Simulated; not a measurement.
`Cl[C]1([GeH3])CO1` + `OC(F)F` → `FC(F)[O][GeH3]` + `ClC1CO1` at 700 K and 1 bar (ligand exchange at a Ge–C bond).

Computed with an electronic-structure code on PBE0-D4/def2-TZVP structures; ΔE is electronic, products minus reactants. CBS: MP2 limit from def2 TZ/QZ plus the TZ coupled-cluster correction, frozen cores. For Ge outer-core shells are correlated without core-valence functions, which leaves a few kJ/mol of doubt a bond. Scalar relativity is left out up to krypton. One conformer a species, not always the lowest.

```csv
species,CCSD(T)/CBS energy (Eh),H − E (kJ/mol),S (J/(mol·K))
`Cl[C]1([GeH3])CO1`,-2690.11155,237.4,460.9
`OC(F)F`,-314.01610,142.9,339.1
`FC(F)[O][GeH3]`,-2391.33860,204.4,451.2
`ClC1CO1`,-612.80515,174.9,348.6
```

H − E and S are ideal-gas, rigid-rotor, harmonic terms from PBE0-D4/def2-TZVP, for one conformer and one mirror image of each species. 1 Eh = 2625.50 kJ/mol, R = 8.31446 J/(mol·K).

By hand: ΔE, ΔH, ΔS and ΔG.

ΔE = (-2391.33860) + (-612.80515) − (-2690.11155) − (-314.01610) = -0.01610 Eh = -42.3 kJ/mol. Δ(H − E) = 204.4 + 174.9 − 237.4 − 142.9 = -1.0, so ΔH = -43.3 kJ/mol. ΔS = 451.2 + 348.6 − 460.9 − 339.1 = -0.2 J/(mol·K). ΔG = -43.3 − 700 × (-0.2)/1000 = -43.2 kJ/mol.

By hand: the equilibrium constant, and the temperature at which ΔG would vanish if ΔH and ΔS stayed fixed.

log₁₀ K = −ΔG/(RT ln 10) = 3.2. ΔG = 0 at ΔH/ΔS = 216500 K, far beyond where these terms or the molecules hold.

The number of gas molecules stays the same, so ΔS is small and ΔH decides. A doubt of 5 kJ/mol in ΔE shifts log₁₀ K by 0.4 here. Other conformers and mirror images would add mixing entropy, several J/(mol·K) or more a flexible species. Modes under 60 cm⁻¹, often nearly free rotors, make the harmonic entropy too high. These are equilibria of isolated gas molecules and say nothing of rates. Largest T1 diagnostic: 0.012 (customary marks: 0.02 for closed shells, 0.045 for open ones).

Wall-clock times of runs on species here (6 to 10 atoms): PBE0-D4/def2-TZVP relaxation (4 runs), 11 to 37 s each; PBE0-D4/def2-TZVP vibrational analysis (4 runs), 39 s to 3.3 min each. They ran on 2 to 4 threads of Arm Neoverse V1 or Arm Neoverse V2 (where recorded). Some hosts were shared, so the times are rough. The program was a development build.
